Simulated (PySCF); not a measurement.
PySCF 2.14 calculation with GFN2-xTB structure and GIAO PBE0/pcSseg-1 shieldings; a single conformation, no solvent, equivalent nuclei averaged, relativity neglected.

δ = σ(ref) − σ, references computed at the same level: 1H, 13C vs TMS. Shifts are as computed. Against solution values, carbons near 30 ppm lie about +3 ppm off and those near 130 ppm about +5 ppm. Of 1211 compounds with measured shifts, 218 miss one by over three times the rms of a fit or turn the order of signals round; such compounds aren't used in these exercises.

(1) Order these molecules by the shift of their most deshielded carbon, lowest δ first.
A. O=P1(C(F)(F)F)CCC1
B. Cc1cn(C)c(F)p1
C. O=[P@@H]1C(F)=C1[SiH3]
D. COC1=C([SiH3])[Si@@H](F)[SiH2]1

(2) Order these molecules by the shift of their most deshielded carbon-bound hydrogen, lowest δ first.
A. O=P1(C(F)(F)F)CCC1
B. COC1=C([SiH3])[Si@@H](F)[SiH2]1
C. Cc1cn(C)c(F)p1

(3) How many 13C and 1H signals does each give (equivalence by symmetry and fast rotation, but not about amide C–N or C=N bonds)? `O=[P@@H]1C(F)=C1[SiH3]`, `O=P1(C(F)(F)F)CCC1`, `Cc1cn(C)c(F)p1`, `COC1=C([SiH3])[Si@@H](F)[SiH2]1`

## Answers

(1) A (131.7 ppm, CF3 carbon), B (194.1 ppm, aromatic carbon bearing fluorine), D (201.2 ppm, alkene carbon bearing oxygen), C (209.7 ppm, fully substituted alkene carbon).

(2) A (2.89 ppm, hydrogen on an sp3 CH2 bonded to P), B (4.03 ppm, hydrogen on a methyl carbon bonded to O), C (6.55 ppm, hydrogen on an aromatic CH next to a ring nitrogen).

(3) O=[P@@H]1C(F)=C1[SiH3]: 2 C, 2 H; O=P1(C(F)(F)F)CCC1: 3 C, 4 H; Cc1cn(C)c(F)p1: 5 C, 3 H; COC1=C([SiH3])[Si@@H](F)[SiH2]1: 3 C, 5 H.

Cost: 4 timed runs behind this (PBE0/pcSseg-1 NMR shielding; inputs of 10 to 17 atoms) took 15 to 63 s of wall time each, on one thread of Arm Neoverse N1 or Arm Neoverse V1. The hosts were shared with other jobs, which can slow a run.
